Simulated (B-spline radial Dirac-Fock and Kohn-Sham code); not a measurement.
Auger decay of the 4p1/2 hole in Rn⁷⁺

System: the Rn⁷⁺ ion, configuration 1s2 2s2 2p6 3s2 3p6 3d10 4s2 4p6 4d10 4f14 5s2 5p6 5d10 6s1.

Input of the calculation (task.json; shells as n, l, electrons):

```json
{"items": [{
  "Z": 86,
  "q": 7,
  "cfg": [[1, 0, 2], [2, 0, 2], [2, 1, 6], [3, 0, 2], [3, 1, 6], [3, 2, 10], [4, 0, 2], [4, 1, 6], [4, 2, 10], [4, 3, 14], [5, 0, 2], [5, 1, 6], [5, 2, 10], [6, 0, 1]],
  "A": 222,
  "rrms": 5.6915,
  "do": ["binding", "quiet", "decay"],
  "holes": ["K", "L1", "L2", "L3", "M1", "M2", "M3", "M4", "M5", "N1", "N2", "N3", "N4", "N5", "N6", "N7"]
}]}
```

Command: `python xray_run.py task.json out`

Model: independent-particle rates on relativistic LDA orbitals of the hole state (multipoles up to L = 3, Coulomb Auger matrix elements, transition energies from Dirac-Fock). Program: a radial B-spline solver. Kinetic energies are configuration averages from the vacuum level; the two-hole energies are estimated from single-hole states.

| transition | kinetic energy (eV) | width (meV) | share (%) |
| --- | --- | --- | --- |
| N2-N4N6 | 25.76 | 1670 | 13.4 |
| N2-N4N7 | 29.51 | 3710 | 29.8 |
| N2-N4O1 | – | 710 | 5.7 |
| N2-N5N6 | 52.39 | 650 | 5.2 |
| N2-N4O2 | 105.4 | 563 | 4.5 |
| N2-N5O2 | 134.4 | 462 | 3.7 |
| N2-N4O3 | 139.6 | 781 | 6.3 |
| N2-N4O4 | 223.7 | 420 | 3.4 |
| N2-N4O5 | 228.2 | 662 | 5.3 |
| N2-N7O2 | 447.1 | 573 | 4.6 |

A dash stands for an energy that rests on an unreliable hole state.

Coster-Kronig rates are the weakest part of this model and often come out 1.5 to 2.5 times too large. Super-Coster-Kronig decay this fast strains the one-particle picture, and such widths tend to come out too large. The listed channels hold 82 % of the non-radiative rate. Summed by principal shells, of 12.4 eV in all: NNN 52.3 %, NNO 44.2 %, NOO 2.5 %, NNP 1.0 %.
